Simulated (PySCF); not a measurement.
# How the method moves the HOMO and LUMO of `C[SiH2]C#[N+][GaH3-]`

C2H8GaNSi.
SMILES with atom numbers: `[CH3:1][SiH2:2][C:3]#[N+:4][GaH3-:5]` (hydrogens: H6, H7, H8 on C1; H9, H10 on Si2; H11, H12, H13 on Ga5)

Geometry (PBE0-D3(BJ)/def2-SVP, Å), atoms numbered from 1 in this order:
```
atom  x, y, z in Å
C1     2.542   -0.664   -0.080
Si2    1.437    0.051    1.239
C3    -0.289    0.217    0.510
N4    -1.338    0.312    0.035
Ga5   -3.288    0.458   -0.834
H6     3.566   -0.774    0.310
H7     2.181   -1.654   -0.395
H8     2.574   -0.006   -0.961
H9     1.810    1.429    1.655
H10    1.268   -0.833    2.423
H11   -3.989    1.231    0.351
H12   -3.560   -1.091   -0.984
H13   -2.884    1.272   -2.126
```

Basis pcSseg-1 throughout (PySCF), one geometry. Isolated species at its PBE0-D3(BJ)/def2-SVP geometry, gas phase. The calculation is non-relativistic, for gallium too.

**Question.** How do the orbital energies, the gap and the dipole change with the method?

**Answer.** 
```json
{"method": "B97-2", "kind": "global hybrid", "HOMO (eV)": "-7.14", "LUMO (eV)": "-1.49", "gap (eV)": "5.64", "μ (D)": "7.96", "SCF cycles": "12"}
{"method": "PBE0", "kind": "global hybrid", "HOMO (eV)": "-7.38", "LUMO (eV)": "-1.46", "gap (eV)": "5.92", "μ (D)": "7.97", "SCF cycles": "12"}
{"method": "mPW1PW91", "kind": "global hybrid", "HOMO (eV)": "-7.41", "LUMO (eV)": "-1.46", "gap (eV)": "5.95", "μ (D)": "7.98", "SCF cycles": "12"}
{"method": "BHandHLYP", "kind": "global hybrid", "HOMO (eV)": "-8.51", "LUMO (eV)": "-0.42", "gap (eV)": "8.08", "μ (D)": "8.16", "SCF cycles": "12"}
{"method": "CAM-B3LYP", "kind": "range-separated hybrid", "HOMO (eV)": "-8.72", "LUMO (eV)": "-0.33", "gap (eV)": "8.39", "μ (D)": "8.07", "SCF cycles": "12"}
{"method": "wB97X-D", "kind": "range-separated hybrid", "HOMO (eV)": "-9.26", "LUMO (eV)": "0.32", "gap (eV)": "9.57", "μ (D)": "8.08", "SCF cycles": "13"}
{"method": "LC-wPBE", "kind": "range-separated hybrid", "HOMO (eV)": "-10.11", "LUMO (eV)": "0.83", "gap (eV)": "10.94", "μ (D)": "8.13", "SCF cycles": "12"}
```

The HOMO spans 2.98 eV, from B97-2 down to LC-wPBE, and the gap runs from 5.64 eV (B97-2) to 10.94 eV (LC-wPBE). Over the methods B97-2 (21 %), PBE0 (25 %), mPW1PW91 (25 %), BHandHLYP (50 %), a straight line through the gap against the share of exact exchange rises by 0.85 eV for each 10 % (correlation coefficient 1.000). The dipole ranges from 7.96 D (B97-2) to 8.16 D (BHandHLYP). This basis has no diffuse functions.

Wall-clock times with 13 atoms in the input: BHandHLYP/pcSseg-1 NMR shielding, 20 s; PBE0/pcSseg-1 NMR shielding, 22 s; mPW1PW91/pcSseg-1 NMR shielding, 26 s; B97-2/pcSseg-1 NMR shielding, 26 s; CAM-B3LYP/pcSseg-1 NMR shielding, 29 s; wB97X-D/pcSseg-1 NMR shielding, 33 s; LC-wPBE/pcSseg-1 NMR shielding, 36 s. They ran on one thread of Arm Neoverse V1. Each time covers all that its run computed. The hosts were shared, so the times are rough.
